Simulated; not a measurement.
Calculated with an electronic-structure code (gas phase, PBE0-D4/def2-TZVP geometries, no zero-point term in ΔE). CCSD(T)/CBS is the MP2 limit (def2-TZVPP, def2-QZVPP) plus CCSD(T) − MP2 in def2-TZVPP, frozen cores. DFT in def2-TZVPP. B3LYP here is the variant with VWN-RPA as its local correlation; programs differ in this. HSE06 is defined as in plane-wave codes. For Se outer-core shells are correlated without core-valence functions, which leaves a few kJ/mol of doubt a bond. Scalar relativity is left out up to krypton. One conformer a species, not always the lowest.

Reaction (formal exchange of groups at the Se–Si bond): `[SeH][SiH2][SeH]` + `CC=N` → `CC(=N)[SeH]` + `[SiH3][SeH]`

```json
{"level": "LDA (SPW92)", "ΔE (kJ/mol)": "74.1", "difference from CCSD(T)/CBS": "-12.8"}
{"level": "PBE-D4", "ΔE (kJ/mol)": "77.9", "difference from CCSD(T)/CBS": "-9.0"}
{"level": "revPBE-D4", "ΔE (kJ/mol)": "74.3", "difference from CCSD(T)/CBS": "-12.6"}
{"level": "BLYP-D4", "ΔE (kJ/mol)": "73.1", "difference from CCSD(T)/CBS": "-13.8"}
{"level": "r2SCAN-D4", "ΔE (kJ/mol)": "79.0", "difference from CCSD(T)/CBS": "-7.9"}
{"level": "B97M-V", "ΔE (kJ/mol)": "80.3", "difference from CCSD(T)/CBS": "-6.6"}
{"level": "PBE0-D4", "ΔE (kJ/mol)": "85.6", "difference from CCSD(T)/CBS": "-1.3"}
{"level": "r2SCANh-D4", "ΔE (kJ/mol)": "82.0", "difference from CCSD(T)/CBS": "-4.9"}
{"level": "r2SCAN0-D4", "ΔE (kJ/mol)": "86.0", "difference from CCSD(T)/CBS": "-0.9"}
{"level": "HSE06-D4", "ΔE (kJ/mol)": "85.6", "difference from CCSD(T)/CBS": "-1.3"}
{"level": "BHLYP-D4", "ΔE (kJ/mol)": "89.5", "difference from CCSD(T)/CBS": "2.6"}
{"level": "ωB97X-V", "ΔE (kJ/mol)": "84.3", "difference from CCSD(T)/CBS": "-2.6"}
{"level": "ωB97M-V", "ΔE (kJ/mol)": "86.3", "difference from CCSD(T)/CBS": "-0.6"}
{"level": "B2PLYP", "ΔE (kJ/mol)": "81.3", "difference from CCSD(T)/CBS": "-5.6"}
{"level": "PBE-QIDH", "ΔE (kJ/mol)": "86.9", "difference from CCSD(T)/CBS": "0.0"}
{"level": "PBE", "ΔE (kJ/mol)": "78.2", "difference from CCSD(T)/CBS": "-8.7"}
{"level": "revPBE", "ΔE (kJ/mol)": "79.2", "difference from CCSD(T)/CBS": "-7.7"}
{"level": "BLYP", "ΔE (kJ/mol)": "74.7", "difference from CCSD(T)/CBS": "-12.2"}
{"level": "r2SCAN", "ΔE (kJ/mol)": "79.1", "difference from CCSD(T)/CBS": "-7.8"}
{"level": "PBE0", "ΔE (kJ/mol)": "85.7", "difference from CCSD(T)/CBS": "-1.2"}
{"level": "B3LYP", "ΔE (kJ/mol)": "81.1", "difference from CCSD(T)/CBS": "-5.8"}
{"level": "r2SCANh", "ΔE (kJ/mol)": "82.1", "difference from CCSD(T)/CBS": "-4.8"}
{"level": "r2SCAN0", "ΔE (kJ/mol)": "86.1", "difference from CCSD(T)/CBS": "-0.8"}
{"level": "HSE06", "ΔE (kJ/mol)": "85.6", "difference from CCSD(T)/CBS": "-1.3"}
{"level": "BHLYP", "ΔE (kJ/mol)": "87.8", "difference from CCSD(T)/CBS": "0.9"}
{"level": "LC-ωPBE", "ΔE (kJ/mol)": "88.2", "difference from CCSD(T)/CBS": "1.3"}
{"level": "RPA@PBE/def2-TZVPP", "ΔE (kJ/mol)": "76.2", "difference from CCSD(T)/CBS": "-10.7"}
{"level": "HF/def2-SVP", "ΔE (kJ/mol)": "93.5", "difference from CCSD(T)/CBS": "6.6"}
{"level": "MP2/def2-SVP", "ΔE (kJ/mol)": "80.9", "difference from CCSD(T)/CBS": "-6.0"}
{"level": "CCSD/def2-SVP", "ΔE (kJ/mol)": "83.9", "difference from CCSD(T)/CBS": "-3.0"}
{"level": "CCSD(T)/def2-SVP", "ΔE (kJ/mol)": "80.4", "difference from CCSD(T)/CBS": "-6.5"}
{"level": "HF/def2-TZVPP", "ΔE (kJ/mol)": "93.9", "difference from CCSD(T)/CBS": "7.0"}
{"level": "MP2/def2-TZVPP", "ΔE (kJ/mol)": "81.1", "difference from CCSD(T)/CBS": "-5.8"}
{"level": "SCS-MP2/def2-TZVPP", "ΔE (kJ/mol)": "80.5", "difference from CCSD(T)/CBS": "-6.4"}
{"level": "CCSD(T)/def2-TZVPP", "ΔE (kJ/mol)": "81.4", "difference from CCSD(T)/CBS": "-5.5"}
{"level": "HF/def2-QZVPP", "ΔE (kJ/mol)": "93.7", "difference from CCSD(T)/CBS": "6.8"}
{"level": "MP2/def2-QZVPP", "ΔE (kJ/mol)": "84.2", "difference from CCSD(T)/CBS": "-2.7"}
{"level": "SCS-MP2/def2-QZVPP", "ΔE (kJ/mol)": "83.4", "difference from CCSD(T)/CBS": "-3.5"}
{"level": "MP2/CBS(def2)", "ΔE (kJ/mol)": "86.6", "difference from CCSD(T)/CBS": "-0.3"}
{"level": "CCSD/CBS(def2)", "ΔE (kJ/mol)": "90.1", "difference from CCSD(T)/CBS": "3.2"}
{"level": "CCSD(T)/CBS", "ΔE (kJ/mol)": "86.9", "difference from CCSD(T)/CBS": "0"}
```

Largest T1 diagnostic among the species: 0.012.

At CCSD(T), def2-SVP lies −6.5 kJ/mol from the extrapolated value and def2-TZVPP −5.5 kJ/mol. In def2-TZVPP, CCSD(T) changes the Hartree–Fock value by −12.6 kJ/mol (the triples alone add −3.2 kJ/mol) and MP2 changes it by −12.9 kJ/mol.

CCSD(T)/CBS has its own doubt, a few kJ/mol and more with outer-core shells, so smaller differences from it don't rank the levels.

Wall times of runs on species here (6 to 9 atoms): revPBE-D4/def2-TZVPP single point (4 runs), 0.85 to 1.4 s each; BHLYP-D4/def2-TZVPP single point (4 runs), 1.1 to 2.2 s each; CCSD(T)/def2-SVP single point (4 runs), 0.8 to 4.2 s each; wB97X-V/def2-TZVPP single point (4 runs), 2.8 to 5.5 s each; MP2/def2-QZVPP single point (4 runs), 6.5 to 16 s each; PBE0-D4/def2-TZVP vibrational analysis (4 runs), 29 to 84 s each. They ran on 2 to 4 threads of Arm Neoverse V2 (where recorded). Some hosts were shared with other jobs. The program was a development build.
